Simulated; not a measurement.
Reactions of AlBFH3 (`F[BH][AlH2]`).

Gas-phase electronic energies from the program, PBE0-D4/def2-TZVP geometries. CCSD(T)/CBS is the MP2 limit (def2-TZVPP, def2-QZVPP) plus CCSD(T) − MP2 in def2-TZVPP, frozen cores. This one scheme is used for every species. Double bonds are as drawn, so ΔE can hold a change between cis and trans. DFT in def2-TZVPP. B3LYP here is the variant with VWN-RPA as its local correlation; programs differ in this. For Se outer-core shells are correlated without core-valence functions, which leaves a few kJ/mol of doubt a bond. Scalar relativity is left out up to krypton. Each species was taken in one conformer, which may not be the lowest. Close contacts that the SMILES don't draw, and that count in the energies: Al···F 2.14 Å in `FC[BH][AlH2]`; Al···F 2.01 Å in `FC[SiH2][NH][AlH2]`.

```json
{"reaction": "`F[BH][AlH2]` + H₂Se → `FB[SeH]` + `[AlH3]`", "r2SCAN-D4 (kJ/mol)": "-120", "B3LYP-D4 (kJ/mol)": "-113", "CCSD/CBS(def2) (kJ/mol)": "-113"}
{"reaction": "`F[BH][AlH2]` + `C#C[SeH]` → `C#C[Se]BF` + `[AlH3]`", "r2SCAN-D4 (kJ/mol)": "-119", "B3LYP-D4 (kJ/mol)": "-114", "CCSD/CBS(def2) (kJ/mol)": "-112"}
{"reaction": "`F[BH][AlH2]` + H₂ → `BF` + `[AlH3]`", "r2SCAN-D4 (kJ/mol)": "-56", "B3LYP-D4 (kJ/mol)": "-61", "CCSD/CBS(def2) (kJ/mol)": "-64"}
{"reaction": "`F[BH][AlH2]` + `C/C(Cl)=C/CF` → `FC[BH][AlH2]` + `C/C(Cl)=C/F`", "r2SCAN-D4 (kJ/mol)": "156", "B3LYP-D4 (kJ/mol)": "168", "CCSD/CBS(def2) (kJ/mol)": "175"}
{"reaction": "`F[BH][AlH2]` + `FC([SiH3])([SiH3])[SiH3]` → `F[B](F)[AlH2]` + `[SiH3]C([SiH3])[SiH3]`", "r2SCAN-D4 (kJ/mol)": "-319", "B3LYP-D4 (kJ/mol)": "-309", "CCSD/CBS(def2) (kJ/mol)": "-323"}
{"reaction": "`F[BH][AlH2]` + H₂O → `OBF` + `[AlH3]`", "r2SCAN-D4 (kJ/mol)": "-200", "B3LYP-D4 (kJ/mol)": "-198", "CCSD/CBS(def2) (kJ/mol)": "-192"}
{"reaction": "`F[BH][AlH2]` + silanol → `FBO[SiH3]` + `[AlH3]`", "r2SCAN-D4 (kJ/mol)": "-197", "B3LYP-D4 (kJ/mol)": "-198", "CCSD/CBS(def2) (kJ/mol)": "-195"}
{"reaction": "`F[BH][AlH2]` + `N[SiH2]CF` → `FC[SiH2][NH][AlH2]` + `BF`", "r2SCAN-D4 (kJ/mol)": "-178", "B3LYP-D4 (kJ/mol)": "-171", "CCSD/CBS(def2) (kJ/mol)": "-176"}
{"reaction": "`F[BH][AlH2]` + H₂S → `[AlH2][SH]` + `BF`", "r2SCAN-D4 (kJ/mol)": "-168", "B3LYP-D4 (kJ/mol)": "-163", "CCSD/CBS(def2) (kJ/mol)": "-166"}
{"reaction": "`F[BH][AlH2]` + `[AlH2][SH]` → `[AlH2][S][AlH2]` + `BF`", "r2SCAN-D4 (kJ/mol)": "-169", "B3LYP-D4 (kJ/mol)": "-164", "CCSD/CBS(def2) (kJ/mol)": "-169"}
```

**Question.** Give the CCSD(T)/CBS values in the same order. (An estimate is asked.)

**Answer.** The program gave: -115, -115, -60, 173, -322, -191, -194, -179, -166, -170 kJ/mol.

Largest T1 diagnostic: 0.014, for `F[B](F)[AlH2]`.

Wall-clock times of runs on species here (2 to 14 atoms): PBE0-D4/def2-TZVPP single point (23 runs), 0.05 to 4.4 s each on 2 to 4 threads, plus one NVIDIA H100 GPU for one of the runs; r2SCAN-D4/def2-TZVPP single point (23 runs), 0.2 to 7 s each on 2 to 4 threads, plus one NVIDIA H100 GPU for one of the runs; PBE0-D4/def2-TZVP relaxation (23 runs), 0.15 to 83 s each on 2 to 4 threads, plus one NVIDIA H100 GPU for 2 of the runs; PBE0-D4/def2-TZVP vibrational analysis (20 runs), 0.15 s to 5.8 min each on 2 to 4 threads. They ran on various AMD EPYC, Arm Neoverse and Intel Xeon processors (where recorded). Some hosts and some GPUs were shared with other jobs. The program was a development build.
